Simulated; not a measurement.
All-electron atom: Md+ in [Rn] 5f13 7s1 (the NIST ground configuration).

Method: scalar-relativistic Kohn-Sham, LDA (Slater exchange, Perdew-Wang correlation), spin-unpolarised, spherical densities, finite nucleus; Fermi nuclear charge, rms radius 5.89 fm (estimated from 0.836 A^(1/3) + 0.57 fm); hard spherical wall at 5 bohr; computed with a radial shooting solver on a logarithmic mesh with Libxc functionals.

Energy parts (eV):
total: -968482.52
kinetic: 1189484.38
electron-nucleus: -2498617.93
Hartree: 355454.14
exchange-correlation: -14803.11

Orbitals (lengths in bohr, moments of r in powers of bohr; <r^-3> diverges for s and p1/2):
| orbital | occ. | eigenvalue (eV) | <r^-3> | <r> |
|---|---|---|---|---|
| 1s | 2 | -146110.4 | - | 0.01181 |
| 2s | 2 | -28355.84 | - | 0.04953 |
| 2p | 6 | -22698.01 | 71400 | 0.04752 |
| 3s | 2 | -7368.394 | - | 0.1282 |
| 3p | 6 | -5830.540 | 17970 | 0.1346 |
| 3d | 10 | -4682.003 | 1817 | 0.1231 |
| 4s | 2 | -1976.232 | - | 0.2750 |
| 4p | 6 | -1475.811 | 4964 | 0.3005 |
| 4d | 10 | -1038.483 | 465.4 | 0.3104 |
| 4f | 14 | -598.6860 | 107.7 | 0.2996 |
| 5s | 2 | -459.4875 | - | 0.5557 |
| 5p | 6 | -297.8342 | 1301 | 0.6318 |
| 5d | 10 | -147.1914 | 102.5 | 0.7293 |
| 5f | 13 | -11.2532 | 12.24 | 1.083 |
| 6s | 2 | -67.7158 | - | 1.229 |
| 6p | 6 | -31.3018 | 185.2 | 1.585 |
| 6d | 0 | -4.2944 | 5.939 | 2.423 |
| 6f | 0 | 12.0057 | 1.366 | 3.133 |
| 7s | 1 | -7.1206 | - | 2.824 |
| 7p | 0 | 1.6378 | 53.95 | 3.069 |

The highest occupied level is 7s at -7.121 eV. Summed over all electrons, <r^2> = 61.10 bohr^2, which gives a Langevin (diamagnetic) susceptibility term of -48.4 x 10^-6 cm^3/mol. The density falls to 0.001 e/bohr^3 at r = 4.05 bohr.

The run behind this needed 0.22 s of wall time on one thread (processor not recorded).
